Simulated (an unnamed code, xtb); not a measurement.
**Ranking isomers of C3H3BrF2**

13 gas-phase structures of C3H3BrF2, from a drawn sample of its isomers (lower ones may exist). Each was relaxed with GFN2-xTB; where two conformers were screened, the lower at r2SCAN-D4/def2-SVP is listed:

A. `F/C=C(/Br)CF`, a singlet
B. `FC(F)/C=C/Br`, a singlet
C. `CC(Br)=C(F)F`, a singlet
D. `C=C(Br)C(F)F`, a singlet
E. `FC(F)=CCBr`, a singlet
F. `FC(F)/C=C\Br`, a singlet
G. `FC/C=C(/F)Br`, a singlet
H. `FC/C(F)=C/Br`, a singlet
I. `F/C=C(/F)CBr`, a singlet
J. `F/C=C\[C@H](F)Br`, a singlet
K. `F/C=C/[C@H](F)Br`, a singlet
L. `C=CC(F)(F)Br`, a singlet
M. `FC/C(F)=C\Br`, a singlet

Question: Make a reasoned guess at their ranking by r2SCAN-D4/def2-SVP single-point energy.

Answer: Calculated order at r2SCAN-D4/def2-SVP: E (0.000), L (0.008), C (0.047), B (0.077), F (0.095), D (0.118), J (0.325), K (0.327), I (0.398), H (0.406), G (0.499), A (0.501), M (0.548) eV. Less than 1 kcal/mol parts E and L; L and C; C and B; B and F; F and D; J and K; I and H; G and A, so the order within those pairs means little. CCSD(T)/def2-SVP + ΔMP2/def2-TZVPP after further relaxation puts D lowest instead.

Energies above the lowest of each column, in eV; the last columns are at B3LYP/def2-SVP geometries and were run for some of them only (a dash: not run or not comparable):

```tsv
structure	GFN2-xTB	HF/STO-3G	r2SCAN-D4/def2-SVP	B3LYP/def2-SVP	CCSD(T)/def2-SVP + ΔMP2/def2-TZVPP
E	0.019	0.151	0.000	0.000	0.095
L	0.266	0.424	0.008	0.039	0.035
C	0.000	0.000	0.047	0.097	–
B	0.129	0.457	0.077	0.052	0.006
F	0.144	0.479	0.095	0.072	0.007
D	0.194	0.524	0.118	0.090	0.000
J	0.270	0.598	0.325	–	–
K	0.250	0.613	0.327	–	–
I	0.222	0.523	0.398	–	–
H	0.223	0.515	0.406	–	–
G	0.201	0.496	0.499	–	–
A	0.264	0.601	0.501	–	–
M	0.244	0.573	0.548	–	–
```

CCSD(T)/def2-SVP + ΔMP2/def2-TZVPP puts D lowest of those it was run on, with B and F and L within 1 kcal/mol; GFN2-xTB picks C, HF/STO-3G picks C, r2SCAN-D4/def2-SVP picks E, B3LYP/def2-SVP picks E. CCSD(T)/def2-SVP + ΔMP2/def2-TZVPP orders those it was run on as D (0.000), B (0.006), F (0.007), L (0.035), E (0.095) eV. Less than 1 kcal/mol parts D and B; B and F; F and L, so the order within those pairs means little. Flexible structures stand in one conformer each, not always the lowest. Frequencies (GFN2-xTB) were run for B, D, E, F, L alone. ΔMP2 is the change of the MP2 energy from the smaller to the larger basis.

Over these structures GFN2-xTB departs from r2SCAN-D4/def2-SVP by 0.131 eV on average once a common shift is removed. The r2SCAN-D4/def2-SVP energy: about 2 s on a shared host (unnamed code).

Hardware for the timed runs behind this: 2 threads of Intel Xeon. The machines were shared, and the unnamed code was a development build.
